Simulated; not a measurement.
Reactions of Cl$_{2}$H$_{2}$NSc (`[NH2][Sc]([Cl])[Cl]`).

Gas-phase electronic energies from the program, PBE0-D4/def2-TZVP geometries. CCSD(T)/CBS is the MP2 limit (def2-TZVPP, def2-QZVPP) plus CCSD(T) − MP2 in def2-TZVPP, frozen cores. This one scheme is used for every species. DFT in def2-TZVPP. For Sc outer-core shells are correlated without core-valence functions, which leaves a few kJ/mol of doubt a bond. Scalar relativity is left out up to krypton. Each species was taken in one conformer, which may not be the lowest.

| reaction | ωB97X-V (kJ/mol) | CCSD/CBS(def2) (kJ/mol) | MP2/CBS(def2) (kJ/mol) | revPBE-D4 (kJ/mol) | CCSD(T)/CBS(def2) (kJ/mol) |
| --- | --- | --- | --- | --- | --- |
| `[NH2][Sc]([Cl])[Cl]` + CH₄ → `[CH3][Sc]([Cl])[Cl]` + NH₃ | 136 | 130 | 135 | 137 | 132 |
| `[NH2][Sc]([Cl])[Cl]` + H₂O → `[NH2][Sc]([OH])[Cl]` + HCl | 40 | 43 | 44 | 43 | 44 |
| `[NH2][Sc]([Cl])[Cl]` + H₂O → `[OH][Sc]([Cl])[Cl]` + NH₃ | -71 | -68 | -68 | -62 | -67 |
| `[NH2][Sc]([Cl])[Cl]` + CH₃OH → `C[O][Sc]([Cl])[Cl]` + NH₃ | -80 | -81 | -85 | -77 | -83 |
| `[NH2][Sc]([Cl])[Cl]` + HCl → `[Cl][Sc]([Cl])[Cl]` + NH₃ | -97 | -99 | -100 | -94 | -99 |
| `[NH2][Sc]([Cl])[Cl]` + `O[SiH3]` → `[SiH3][O][Sc]([Cl])[Cl]` + NH₃ | -90 | -96 | -96 | -85 | -95 |
| `[NH2][Sc]([Cl])[Cl]` + H–F → `[F][Sc]([Cl])[Cl]` + NH₃ | -119 | -106 | -103 | -113 | -105 |
| `[NH2][Sc]([Cl])[Cl]` + NH₃ → `[NH2][Sc]([NH2])[Cl]` + HCl | 118 | 118 | 119 | 113 | 118 |

Largest T1 diagnostic: 0.015, for `[F][Sc]([Cl])[Cl]`.

Wall-clock times of runs on species here (2 to 8 atoms): revPBE-D4/def2-TZVPP single point (16 runs), 0.15 to 3.8 s each; PBE0-D4/def2-TZVP vibrational analysis (16 runs), 0.8 s to 2.9 min each. They ran on 2 to 4 threads of various AMD EPYC and Arm Neoverse processors (where recorded). Some hosts were shared, so the times are rough. The program was a development build.
